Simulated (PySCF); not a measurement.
PySCF was given this input:
```python
from pyscf import gto, scf, dft

mol = gto.Mole()
mol.atom = '''
    Si   -1.82000623    0.04632075   -0.02382735
    I     0.57599065   -0.01465946    0.00754081
    H    -2.49146625    1.33625566   -0.02296859
    H    -2.55595083   -1.20779449   -0.04311171
'''
mol.basis = 'def2-svpd'
mol.ecp = {'I': 'def2-svpd'}
mol.charge = 1
mol.verbose = 4
mol.build()

mf = dft.RKS(mol)
mf.xc = 'wb97x'
mf.grids.atom_grid = (99, 590)
mf.grids.prune = None
mf.kernel()
```

### Question
What total energy does WB97X/def2-SVPD (PySCF) give?

### Answer
-588.0376 Eh

### Question
Give the HOMO energy at the level WB97X/def2-SVPD.

### Answer
-15.85 eV

### Question
Predict the HOMO-LUMO gap from WB97X/def2-SVPD.

### Answer
8.60 eV

### Question
What is the computed number of basis functions (WB97X/def2-SVPD)?

### Answer
75
